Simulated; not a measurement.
Reactions of `C[SiH]1[O][Al]1[TeH]`.

Isolated molecules relaxed with PBE0-D4/def2-TZVP; ΔE leaves out vibrations. CBS: MP2 limit from def2 TZ/QZ plus the TZ coupled-cluster correction, frozen cores. This one scheme is used for every species. Functionals use def2-TZVPP. def2 core potentials past Kr. For As, Se, Te outer-core shells are correlated without core-valence functions, which leaves a few kJ/mol of doubt a bond. Scalar relativity is left out up to krypton. One conformer a species, not always the lowest.

```
                                                                      reaction  B2PLYP (eV)  PBE-D4 (eV)  PBE0-D4 (eV)  CCSD(T)/CBS(def2) (eV)
            `C[SiH]1[O][Al]1[TeH]` + `NBF` → `NB(F)[TeH]` + `C[SiH]1[O][AlH]1`         0.94         0.89          0.92                    0.93
`C[SiH]1[O][Al]1[TeH]` + `NC[SiH2]F` → `NC([TeH])[SiH2]F` + `C[SiH]1[O][AlH]1`         1.45         1.30          1.42                    1.43
            `C[SiH]1[O][Al]1[TeH]` + `CCF` → `CC(F)[TeH]` + `C[SiH]1[O][AlH]1`         1.76         1.70          1.79                    1.75
        `C[SiH]1[O][Al]1[TeH]` + `C=[Se]` → `[Se]=C[TeH]` + `C[SiH]1[O][AlH]1`         1.27         1.16          1.29                    1.35
       `C[SiH]1[O][Al]1[TeH]` + `N[AsH2]` → `N[AsH][TeH]` + `C[SiH]1[O][AlH]1`         0.57         0.49          0.56                    0.61
            `C[SiH]1[O][Al]1[TeH]` + `FCS` → `FC(S)[TeH]` + `C[SiH]1[O][AlH]1`         1.80         1.74          1.83                    1.78
```

Largest T1 diagnostic: 0.015, for `[Se]=C[TeH]`.

Wall-clock times of runs on species here (4 to 11 atoms): PBE-D4/def2-TZVPP single point (14 runs), 0.45 to 5.5 s each; PBE0-D4/def2-TZVP vibrational analysis (12 runs), 11 s to 2.5 min each. They ran on 2 to 4 threads of various AMD EPYC, Arm Neoverse and Intel Xeon processors (where recorded). Some hosts were shared, so the times are rough. The program was a development build.
